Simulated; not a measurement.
C5H4BN3O2, SMILES n1c(C#N)nc(cc1)B(O)O. Heavy atoms are numbered as in [N:1]#[C:2][c:3]1[n:4][cH:5][cH:6][c:7]([B:8]([OH:9])[OH:10])[n:11]1.

These are PBE0-D3(BJ)/def2-SVP in values and carry that method's errors.

Bond lengths of the relaxed neutral molecule (Å): N1–C2 1.157, C2–C3 1.448, C3–N4 1.331, C3–N11 1.328, N4–C5 1.327, C5–C6 1.394, C6–C7 1.397, C7–B8 1.602, C7–N11 1.344, B8–O9 1.343, B8–O10 1.354.

**Question.** How do the bond lengths change in the relaxed cation? (An estimate is asked for; the answer gives what the named calculation found.)

**Answer.** 
| bond | neutral (Å) | cation (Å) |
|---|---|---|
| N1–C2 | 1.157 | 1.157 |
| C2–C3 | 1.448 | 1.427 |
| C3–N4 | 1.331 | 1.321 |
| C3–N11 | 1.328 | 1.333 |
| N4–C5 | 1.327 | 1.316 |
| C5–C6 | 1.394 | 1.401 |
| C6–C7 | 1.397 | 1.408 |
| C7–B8 | 1.602 | 1.656 |
| C7–N11 | 1.344 | 1.297 |
| B8–O9 | 1.343 | 1.329 |
| B8–O10 | 1.354 | 1.330 |
